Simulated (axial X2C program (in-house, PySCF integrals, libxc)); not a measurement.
How the levels of NCmN⁻ (f(δφ)4 s1 f(π)0 orbitals) move with the bond length

Computed with an axial X2C code built on PySCF integrals: two-component X2C with atomic mean-field Coulomb and Gaunt terms, basis N dyall-v3z, Cm dyall-v3z (cores contracted in-house). Orbitals come from Hartree–Fock averaged over the configuration Cm f(δφ)4 s1 f(π)0; CI then distributes these electrons over the f(δφ), s, f(π) shells of Cm.

At N–Cm–N held linear, both bonds 1.659 Å:

```csv
Ω,energy (cm⁻¹),g∥,configuration
1/2,0,2.00,100% f(δφ)4 s1
3/2,2647,5.89,100% f(δφ)4 s1
1/2,3089,1.89,100% f(δφ)4 s1
5/2,5057,9.84,100% f(δφ)4 s1
3/2,5825,5.83,100% f(δφ)4 s1
1/2,14146,2.08,100% f(δφ)4 s1
11/2,15354,12.01,100% f(δφ)4 s1
9/2,15357,7.99,100% f(δφ)4 s1
7/2,16665,4.94,99% f(δφ)4 s1
9/2,16846,9.01,99% f(δφ)4 s1
1/2,17916,2.03,99% f(δφ)4 s1
13/2,17924,15.22,100% f(δφ)4 s1
11/2,18162,11.15,100% f(δφ)4 s1
11/2,20732,12.26,99% f(δφ)4 s1
```

g∥ is the magnitude of 2⟨Lz + ge Sz⟩ for the +Ω component. The lowest 14 levels at most are listed.

At N–Cm–N held linear, both bonds 1.601 Å:

```tsv
Ω	energy (cm⁻¹)	g∥	configuration
1/2	0	2.00	100% f(δφ)4 s1
3/2	2514	5.90	100% f(δφ)4 s1
1/2	2876	1.90	100% f(δφ)4 s1
5/2	4900	9.86	100% f(δφ)4 s1
3/2	5539	5.85	100% f(δφ)4 s1
1/2	13847	2.07	100% f(δφ)4 s1
9/2	15042	7.98	100% f(δφ)4 s1
11/2	15044	12.00	100% f(δφ)4 s1
7/2	16249	4.86	100% f(δφ)4 s1
9/2	16419	8.91	99% f(δφ)4 s1
1/2	17347	2.01	99% f(δφ)4 s1
13/2	17711	15.27	100% f(δφ)4 s1
11/2	17920	11.21	100% f(δφ)4 s1
1/2	20478	1.92	99% f(δφ)4 s1
```

The lowest level lies 2131 cm⁻¹ above the lowest at the first distance.

How does the gap from the lowest to the fifth level change between the two distances?

From 5825 to 5539 cm⁻¹, a factor of 0.95.

Dynamic correlation is missing, so gaps between terms are too wide and other configurations may lie lower; the lowest level listed is that of this model, not necessarily the ground state. At most 6 roots were kept for each Ω > 0 (twice that for Ω = 0) within 3.5 eV of the lowest, so higher up levels can be missing between those listed; levels with Ω > 0 are doubly degenerate and listed once, Ω = 0 levels singly. States that fill the shells left empty in the average are placed too high. For an anion, levels above electron detachment are held by the basis set. The molecule was held linear; bending was not examined.

Timing: of two timed runs behind this (inputs of 3 atoms), the shorter took 7 s of wall time and the longer 9 s, on one thread of Arm Neoverse V2. The hosts were shared with other jobs.
